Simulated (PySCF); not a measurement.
Mean harmonic wavenumber (cm⁻¹) of eight silicon and germanium compounds: PBE-D3(BJ) beside PBE0-D3(BJ), computed with PySCF for isolated molecules in the bases named; differences from unrounded values. The eight are the first of their class met in an unordered collection, after screening for sound electronic states; none was chosen by its value. Each level has its own optimised geometry.

```json
[
 {"molecule": "C2H5FN2Si, SMILES N[Si@@H]1C=N[C@@H]1F", "basis": "def2-SVP", "PBE0-D3(BJ)": "1223", "PBE-D3(BJ)": "?", "difference": "?"},
 {"molecule": "Si(Me)(OH)2(SH) (CH₆O₂SSi), SMILES C[Si](O)(O)S", "basis": "def2-SVP", "PBE0-D3(BJ)": "1228", "PBE-D3(BJ)": "?", "difference": "?"},
 {"molecule": "FGeH5OSi, SMILES F[SiH2][O][GeH3]", "basis": "def2-SVP", "PBE0-D3(BJ)": "1017", "PBE-D3(BJ)": "979", "difference": "-38"},
 {"molecule": "CH₇NSi₃, SMILES [SiH3][Si@H]1N=C[SiH2]1", "basis": "def2-SVP", "PBE0-D3(BJ)": "1041", "PBE-D3(BJ)": "1000", "difference": "-40"},
 {"molecule": "Si(F)2(OH)(SeH) (F₂H₂OSeSi), SMILES O[Si](F)(F)[SeH]", "basis": "def2-SVP", "PBE0-D3(BJ)": "856", "PBE-D3(BJ)": "823", "difference": "-33"},
 {"molecule": "Si(F)(Me)(NH2)2 (CH7FN2Si), SMILES N[Si](N)(F)C", "basis": "def2-SVP", "PBE0-D3(BJ)": "1354", "PBE-D3(BJ)": "?", "difference": "?"},
 {"molecule": "C2H7NOSi2, SMILES C[SiH2][SiH2]OC#N", "basis": "def2-SVP", "PBE0-D3(BJ)": "1123", "PBE-D3(BJ)": "1084", "difference": "-39"},
 {"molecule": "CH8FN3Si, SMILES N[Si](N)(N)CF", "basis": "def2-SVP", "PBE0-D3(BJ)": "1335", "PBE-D3(BJ)": "1291", "difference": "-44"}
]
```

Complete the blanks. (The exact figures need the calculation; the answer reports its results.)


- Si(Me)(OH)2(SH) (CH₆O₂SSi), SMILES C[Si](O)(O)S, PBE-D3(BJ): 1187
- Si(Me)(OH)2(SH) (CH₆O₂SSi), SMILES C[Si](O)(O)S, difference: -41
- Si(F)(Me)(NH2)2 (CH7FN2Si), SMILES N[Si](N)(F)C, PBE-D3(BJ): 1313
- Si(F)(Me)(NH2)2 (CH7FN2Si), SMILES N[Si](N)(F)C, difference: -41
- C2H5FN2Si, SMILES N[Si@@H]1C=N[C@@H]1F, PBE-D3(BJ): 1175
- C2H5FN2Si, SMILES N[Si@@H]1C=N[C@@H]1F, difference: -47

PBE-D3(BJ) lies below PBE0-D3(BJ) in 8 and above it in 0 of the eight; the mean signed difference is -40 and the largest -47 cm⁻¹.
